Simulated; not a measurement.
Consider the substitution at a C–O bond: `CCOC(=O)CC` + `CNC` → `CCC(=O)N(C)C` + `CCO`.

Isolated molecules relaxed with PBE0-D4/def2-TZVP; ΔE leaves out vibrations. CCSD(T)/CBS adds triple-zeta CCSD(T) − MP2 to the extrapolated MP2 energy (def2 sets, frozen cores). One conformer a species, not always the lowest.

`CCOC(=O)CC`:

Cartesian coordinates in Å:
```
C 0.022 1.853 1.963
C 1.005 0.759 1.623
O 0.961 0.431 0.229
C 0.026 -0.452 -0.149
O -0.746 -0.975 0.609
C 0.088 -0.693 -1.632
C -0.951 -1.684 -2.114
H 0.204 2.741 1.354
H -1.002 1.515 1.802
H 0.128 2.132 3.014
H 0.805 -0.143 2.204
H 2.032 1.079 1.798
H 1.103 -1.027 -1.867
H -0.020 0.278 -2.126
H -0.827 -2.651 -1.626
H -1.960 -1.334 -1.889
H -0.870 -1.829 -3.193
```

`CNC`:

Z-matrix (Å, degrees):
```
C
N 1 1.445
H 1 1.094 2 109.4
H 1 1.092 2 110.0 3 117.9
H 1 1.104 2 114.0 3 -120.2
C 2 1.445 1 112.8 3 65.3
H 2 1.011 1 109.8 3 -171.9
H 6 1.104 2 114.0 1 54.9
H 6 1.094 2 109.4 1 -65.3
H 6 1.092 2 110.0 1 176.8
```

`CCC(=O)N(C)C`:

Z-matrix (Å, degrees):
```
C
C 1 1.525
H 1 1.092 2 110.8
H 1 1.092 2 110.2 3 119.5
H 1 1.093 2 112.0 3 -120.4
C 2 1.515 1 111.6 3 -174.9
H 2 1.090 1 109.7 3 -58.9
H 2 1.093 1 110.8 3 59.3
N 6 1.364 2 118.3 1 -82.8
O 6 1.219 2 119.9 1 95.6
C 9 1.442 6 119.1 2 178.0
C 9 1.438 6 125.7 2 1.2
H 11 1.096 9 110.7 6 -116.3
H 11 1.087 9 108.6 6 3.8
H 11 1.095 9 110.3 6 124.0
H 12 1.097 9 110.7 6 117.1
H 12 1.086 9 111.6 6 -3.3
H 12 1.096 9 110.5 6 -123.8
```

`CCO`:

Z-matrix (Å, degrees):
```
C
C 1 1.513
H 1 1.092 2 110.6
H 1 1.093 2 110.8 3 120.4
H 1 1.095 2 111.1 3 -120.1
O 2 1.413 1 112.9 3 56.8
H 2 1.099 1 110.2 3 -178.8
H 2 1.093 1 110.3 3 -60.9
H 6 0.961 2 108.2 1 58.8
```

```csv
level,ΔE (kJ/mol)
MP2/def2-TZVPP,-2.2
MP2/CBS(def2),-4.5
```

(1) What does CCSD(T)/CBS give? (Estimate.)

Largest T1 diagnostic among the species: 0.013.

Results:

(1) Computed: +1.1 kJ/mol. The listed levels differ from it by -3.3, -5.6 kJ/mol.

In def2-TZVPP, CCSD(T) changes the Hartree–Fock value by −17.0 kJ/mol (the triples alone add −2.3 kJ/mol) and MP2 changes it by −22.6 kJ/mol. The D4 term adds −6.3 kJ/mol with B3LYP and −3.6 kJ/mol with PBE0; it sums over pairs of atoms, weighted by their polarisabilities, and B3LYP, whose exchange is more repulsive, gets the larger term.

B3LYP here is the variant with VWN-RPA as its local correlation; programs differ in this.

CCSD(T)/CBS has its own doubt, a few kJ/mol and more with outer-core shells, so smaller differences from it don't rank the levels.

Wall-clock times of runs on species here (9 to 18 atoms): PBE0-D4/def2-TZVPP single point (4 runs), 1.8 to 8.5 s each on 2 threads, plus one NVIDIA H100 GPU for 2 of the runs; CCSD(T)/def2-TZVPP single point (4 runs), 22 to 30 s each on 2 threads, plus one NVIDIA H100 GPU for 2 of the runs; PBE0-D4/def2-TZVP relaxation (4 runs), 12 to 52 s each on 2 threads, plus one NVIDIA H100 GPU for 2 of the runs; PBE0-D4/def2-TZVP vibrational analysis (2 runs), 63 to 67 s each on 2 threads. The processor was AMD EPYC 7R13 (where recorded). Some hosts and some GPUs were shared, so the times are rough. The program was a development build.
